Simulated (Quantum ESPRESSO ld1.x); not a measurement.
All-electron atom: U XXXVIII in [Kr] 4d10 4f9. Method: Dirac Kohn-Sham, PBEsol, spin-unpolarised, spherical densities, point nucleus; open shells fill j = l - 1/2 first; computed with ld1.x of Quantum ESPRESSO 7.5.

Radial electron density D(r) = 4 pi r^2 rho(r):

```
   r/bohr * D(r) (the largest magnitude, 175, reaches the edge; | marks zero)
 0.001347 |          *
  0.00174 |             *
 0.002248 |                  *
 0.002904 |                        *
 0.003751 |                              *
 0.004845 |                                    *
 0.006309 |                                         *
  0.00815 |                                            *
  0.01053 |                                           *
   0.0136 |                                        *
  0.01757 |                                      *
  0.02269 |                                        *
  0.02931 |                                               *
  0.03817 |                                                      *
   0.0493 |                                                     *
  0.06369 |                                              *
  0.08227 |                                             *
   0.1063 |                                                   *
   0.1373 |                                                 *
   0.1787 |                                  *
   0.2309 |                             *
   0.2983 |                                 *
   0.3853 |                       *
   0.4977 |        *
   0.6429 |*
   0.8371 *
    1.081 *
```

D(r) has 4 maxima, at r = 0.00883, 0.0423, 0.117, 0.294 bohr, and minima at 0.0181, 0.0747, 0.217 bohr, inside which lie 2.08, 10.93, 30.32 electrons.

Time and hardware: the calculation behind this took 0.92 s (wall time) on one thread (processor not recorded).
